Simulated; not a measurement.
The numbers below are computed, except where a source is named.
Polarisability of the berkelium ion Bk+, [Rn] 5f9 7s1, at imaginary frequency. Level of theory: scalar-relativistic Kohn-Sham, PBE, spin-polarised, spherical densities, finite nucleus; open shells are filled with parallel spins first (spin-orbit coupling, left out, can overturn this in heavy ions); Fermi nuclear charge, rms radius 5.82 fm (estimated from 0.836 A^(1/3) + 0.57 fm) (a radial shooting solver on a logarithmic mesh with Libxc functionals). Response by self-consistent Sternheimer equations with the Hartree and adiabatic LDA kernel, the relativistic mass of each level held fixed and spin-orbit coupling left out.

w (hartree)  alpha1(iw) (bohr^3)
0.00266                    54.42
0.0143                     54.08
0.0360                     52.28
0.0697                     47.32
0.118                      38.62
0.186                      28.42
0.280                      19.79
0.413                      13.78
0.605                      9.782
0.892                      6.909
1.35                       4.616
2.12                       2.764
3.59                       1.396
6.94                      0.5291
17.5                      0.1177

Static values: alpha1 = 54.43 bohr^3 (8.065 angstrom^3; uncoupled 94.05). C6 = 498.3, triple-dipole C9 = 17870 atomic units. One-pole (London) frequency 4 C6 / (3 alpha1^2) = 0.224 hartree, against 0.308 for minus the highest occupied eigenvalue.

The run behind this took 2.1 s of wall time on one thread (processor not recorded).
